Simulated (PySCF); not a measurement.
C4F5, charge +1, singlet, at a GFN2-xTB geometry (a state made from the parent by changing its charge). Base run: DF-HF/6-31G** run with PySCF.

Here is a job for PySCF.
```python
from pyscf import gto, scf

mol = gto.Mole()
mol.atom = '''
    F    -0.084173    2.249266    0.446934
    C     0.065248    1.024204    0.185780
    C     1.161509    0.211998   -0.158076
    F     2.409109    0.439709   -0.327868
    C     0.366191   -0.945458   -0.244497
    F     0.589073   -2.157112   -0.515649
    C    -0.933754   -0.170428    0.127079
    F    -1.498155   -0.506632    1.271355
    F    -1.855318   -0.105442   -0.814963
'''
mol.basis = '6-31g**'
mol.charge = 1
mol.spin = 0
mol.verbose = 5
mol.build()

mf = scf.RHF(mol)
mf = mf.density_fit(auxbasis='def2-universal-jkfit')
mf.kernel()
```

The base run was repeated with changes; each row names its change, and settings that it needs were set with it.

```json
[
 {"change": "base", "ΔE vs base (eV)": "0.00", "<S^2>": "0.000", "SCF cycles": "11"},
 {"change": "charge = 2; multiplicity = 2", "ΔE vs base (eV)": "[?]", "<S^2>": "[?]", "SCF cycles": "17"},
 {"change": "charge = 2; multiplicity = 4; reference = restricted open-shell", "ΔE vs base (eV)": "21.90", "<S^2>": "3.750", "SCF cycles": "13"},
 {"change": "charge = 1; multiplicity = 3", "ΔE vs base (eV)": "[?]", "<S^2>": "[?]", "SCF cycles": "16"},
 {"change": "reference = unrestricted", "ΔE vs base (eV)": "0.00", "<S^2>": "0.000", "SCF cycles": "13"},
 {"change": "charge = 2; multiplicity = 4", "ΔE vs base (eV)": "21.50", "<S^2>": "3.789", "SCF cycles": "16"},
 {"change": "charge = 0; multiplicity = 2", "ΔE vs base (eV)": "-7.60", "<S^2>": "0.959", "SCF cycles": "14"},
 {"change": "charge = 1; multiplicity = 5", "ΔE vs base (eV)": "9.15", "<S^2>": "6.041", "SCF cycles": "15"},
 {"change": "charge = 3; multiplicity = 1", "ΔE vs base (eV)": "47.40", "<S^2>": "0.000", "SCF cycles": "15"},
 {"change": "charge = 1; multiplicity = 3; reference = restricted open-shell", "ΔE vs base (eV)": "5.30", "<S^2>": "2.000", "SCF cycles": "15"},
 {"change": "charge = 0; multiplicity = 2; reference = restricted open-shell", "ΔE vs base (eV)": "[?]", "<S^2>": "0.750", "SCF cycles": "10"}
]
```

### Question
Fill in the missing entries.

### Answer

- charge = 2; multiplicity = 2, ΔE vs base (eV): 19.56
- charge = 2; multiplicity = 2, <S^2>: 0.772
- charge = 1; multiplicity = 3, ΔE vs base (eV): 4.43
- charge = 1; multiplicity = 3, <S^2>: 2.238
- charge = 0; multiplicity = 2; reference = restricted open-shell, ΔE vs base (eV): -6.95

Open shells are given as the SCF converged; they aren't shown to be the lowest states, and a large step between rows can be another state.

All states are at the same geometry, so the differences are vertical. Another spin state of an ion may lie lower. Anions depend strongly on diffuse functions, and one that lies above the neutral species isn't bound at this level. A row whose <S^2> is well above S(S+1) is a mixture of spin states.
